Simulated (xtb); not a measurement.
C₃H₈N, charge +1, singlet, at a GFN2-xTB geometry of the parent state (a state made from the parent by changing its charge).

Input for xtb:
```
$ xtb mol.xyz --gfn 2 --chrg 1 --uhf 0 --json

# file mol.xyz
12

C     -0.62667224     1.28621302     0.14329601
C     -0.01933799    -0.03669344     0.39344739
C      1.43057375    -0.11714234    -0.07366094
N     -0.79208577    -1.07592181    -0.32245454
H     -0.42635380     1.79297116    -0.78303827
H     -1.47513026     1.61073911     0.71632173
H     -0.08000978    -0.29774481     1.45626300
H      2.04796456     0.56417111     0.50512215
H      1.50318320     0.15377893    -1.12483008
H      1.80094900    -1.13067584     0.05145895
H     -0.77226340    -0.89055284    -1.32089195
H     -1.76112015    -1.06549754    -0.02171849
```

**Question.** What does this run give for the partial charges in atom order, total energy?

**Answer.** 
| Property | Result |
|---|---|
| partial charges in atom order | C1 0.03, C2 0.05, C3 -0.14, N4 -0.17, H5 0.17, H6 0.17, H7 0.13, H8 0.10, H9 0.09, H10 0.12, H11 0.23, H12 0.22 |
| total energy | -12.8601 Eh |
